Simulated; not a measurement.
Polarisability of the praseodymium ion Pr5+, [Xe], at imaginary frequency. All-electron calculation, scalar-relativistic Kohn-Sham, LB94 model potential, spin-unpolarised, spherical densities, finite nucleus; Fermi nuclear charge, rms radius 4.8919 fm. Program: a radial shooting solver on a logarithmic mesh with Libxc functionals. Response by self-consistent Sternheimer equations with the Hartree and adiabatic LDA kernel, the relativistic mass of each level held fixed and spin-orbit coupling left out.

| w (hartree) | alpha1(iw) (bohr^3) | alpha2(iw) (bohr^5) |
|---|---|---|
| 0.00266 | 4.621 | 15.37 |
| 0.0143 | 4.620 | 15.35 |
| 0.0360 | 4.617 | 15.22 |
| 0.0697 | 4.608 | 14.84 |
| 0.118 | 4.585 | 14.10 |
| 0.186 | 4.534 | 13.06 |
| 0.280 | 4.428 | 11.98 |
| 0.413 | 4.224 | 11.01 |
| 0.605 | 3.853 | 10.09 |
| 0.892 | 3.246 | 8.926 |
| 1.35 | 2.409 | 7.230 |
| 2.12 | 1.509 | 4.923 |
| 3.59 | 0.7806 | 2.539 |
| 6.94 | 0.3093 | 0.8968 |
| 17.5 | 0.07186 | 0.1749 |

Static values: alpha1 = 4.621 bohr^3 (0.6847 angstrom^3; uncoupled 7.862), alpha2 = 15.37 bohr^5, alpha3 = 59.68 bohr^7. C6 = 23.39, C8 = 337.7, triple-dipole C9 = 77.82 atomic units. One-pole (London) frequency 4 C6 / (3 alpha1^2) = 1.461 hartree, against 3.099 for minus the highest occupied eigenvalue.

The run behind this needed 0.69 s of wall time on one thread (processor not recorded).
